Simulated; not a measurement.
Computed with an electronic-structure code on PBE0-D4/def2-TZVP structures; ΔE is electronic, products minus reactants. CBS: MP2 limit from def2 TZ/QZ plus the TZ coupled-cluster correction, frozen cores. Functionals use def2-TZVPP. One conformer a species, not always the lowest.

Consider the ligand exchange at the Si–N bond: `CN([SiH2]F)[SiH2]Cl` + `S[Si](Cl)(Cl)Cl` → `Cl[SiH2]S[Si](Cl)(Cl)Cl` + `CN[SiH2]F`.

| level | ΔE (kJ/mol) |
| --- | --- |
| B2PLYP | 4.0 |
| HF/def2-QZVPP | 12.6 |

What does CCSD(T)/CBS give? (Estimate.)

Computed: +1.2 kJ/mol. The listed levels differ from it by 2.8, 11.4 kJ/mol.

Largest T1 diagnostic among the species: 0.011.

The D4 term adds −6.0 kJ/mol with B3LYP and −3.5 kJ/mol with PBE0; it sums over pairs of atoms, weighted by their polarisabilities, and B3LYP, whose exchange is more repulsive, gets the larger term. In def2-TZVPP, CCSD(T) changes the Hartree–Fock value by −5.0 kJ/mol (the triples alone add −1.9 kJ/mol) and MP2 changes it by −9.7 kJ/mol.

B3LYP here is the variant with VWN-RPA as its local correlation; programs differ in this.

CCSD(T)/CBS has its own doubt, a few kJ/mol and more with outer-core shells, so smaller differences from it don't rank the levels.

Wall-clock times of runs on species here: PBE0-D4/def2-TZVP vibrational analysis (2 runs), 98 s to 3.2 min each. They ran on 2 to 4 threads of AMD EPYC 7R13 or Arm Neoverse V1. Shared hosts; development build.
